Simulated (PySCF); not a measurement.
Species: Ni(CS)2(CO)2, C₄NiO₂S₂ (singlet state).
Bonds: Ni1–C2, Ni1–C4, Ni1–C6, Ni1–C8, C2–S3, C4–S5, C6–O7, C8–O9.

Computed, not measured: PBE0-D3(BJ)/def2-SVP geometry optimisation, gas phase in PySCF 2.14.0.

(1) List the bond lengths and angles at this level.

Results:

(1) 
```json
{"bond": "Ni1–C2, Ni1–C4", "length (bohr)": "3.378"}
{"bond": "Ni1–C6, Ni1–C8", "length (bohr)": "3.446"}
{"bond": "C2–S3, C4–S5", "length (bohr)": "2.914"}
{"bond": "C6–O7, C8–O9", "length (bohr)": "2.149"}
```

Bonds in one row agree within 0.02 bohr and their mean is given. A selection of angles:
```json
{"angle": "C2–Ni1–C4", "degrees": "110.0"}
{"angle": "C2–Ni1–C6", "degrees": "110.0"}
{"angle": "C6–Ni1–C8", "degrees": "108.5"}
{"angle": "Ni1–C2–S3", "degrees": "177.5"}
{"angle": "Ni1–C6–O7", "degrees": "178.0"}
```

Ni1 (nickel bonded to 4 C) is tetrahedral (angles from 108.5° to 110.1°). The C–Ni distances run from 1.787 Å (Ni1–C4) to 1.824 Å (Ni1–C8), a spread of 0.037 Å.

No frequency check.

Time: 4.0 min of wall time; peak memory 0.63 GiB. Hardware: one thread, Arm Neoverse N1 (aarch64), shared host with 64 logical CPUs at a one-minute load of 61. That covers the optimisation of the geometry.
